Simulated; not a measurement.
Born–Oppenheimer molecular dynamics of FH6NOSi (10 atoms, charge 0, multiplicity 1). It starts at the highest image of a converged band, a first-order saddle point between two minima.

Level of theory: RHF/def2-SVP.

```
ensemble                      : NVE (velocity Verlet)
time step                     : 0.5 fs
steps asked                   : 200
starting velocities drawn for : 100 K
seed                          : 6502
```

First frame:

```xyz
10
Properties=species:S:1:pos:R:3
Si 0.165 -0.279 0.006
O 0.287 0.153 1.952
H -0.451 0.472 2.448
H 1.125 0.797 -0.254
H -1.294 -0.095 0.108
F 0.176 -0.972 -1.493
N 0.841 -1.770 0.892
H 0.327 -2.621 0.734
H 1.815 -1.959 0.716
H 0.598 -1.034 1.857
```

Q: What does the run give?

A: The run went to its last step.

```
steps done                                               : 200
time covered                                             : 100 fs
mean temperature over the second half                    : 1051 K
spread of the potential energy over the second half      : 9.3 meV per atom
mean potential energy of the second half above the start : -98.3 meV per atom
```

The conserved energy stayed within 0.26 meV per atom of its start (net change -0.16 meV per atom), so the integration is sound. The kinetic energy rose, since the run started high on the potential surface and went downhill. It ends in pieces (FH4NSi + H2O), so much of that is their flight and rotation, not heat. A run of 0.1 ps of so small a system gives no equilibrium averages. The orbitals stay closed-shell, which can raise the energy where a bond breaks towards radicals; this wasn't checked here.

Q: What happens to the structure?

A: Between its relaxed ends the band would form Si1–N7, O2–H10 and break Si1–O2, N7–H10. These pairs go: Si1–N7 1.86 → 1.72 Å, O2–H10 1.23 → 0.94 Å, Si1–O2 2.00 → 4.63 Å, N7–H10 1.24 → 4.49 Å. In the last frame they stand as after the step (other bonds may differ from the relaxed reactants and products). It ends as FH4NSi + H2O. Pairs count as bonded within 1.25 times the sum of covalent radii (0.12 Å more for H–H). Another seed would give other details.

Q: How do temperature and energy run in time?

A: 
| time (fs) | T (K) | potential energy less start (eV) | conserved less start (meV/atom) |
| --- | --- | --- | --- |
| 0 | 100 | 0.000 | 0.00 |
| 8 | 141 | -0.042 | 0.05 |
| 16 | 434 | -0.345 | 0.00 |
| 24 | 711 | -0.633 | -0.07 |
| 32 | 902 | -0.831 | -0.11 |
| 40 | 1044 | -0.977 | -0.14 |
| 48 | 1187 | -1.126 | -0.16 |
| 56 | 1170 | -1.108 | -0.14 |
| 64 | 1213 | -1.153 | -0.15 |
| 72 | 1062 | -0.996 | -0.13 |
| 80 | 1029 | -0.962 | -0.14 |
| 88 | 986 | -0.917 | -0.16 |
| 96 | 1014 | -0.947 | -0.17 |

Time of the run: 3.9 min on 1 thread of Arm Neoverse V2 (shared host), peak memory 0.15 GiB.
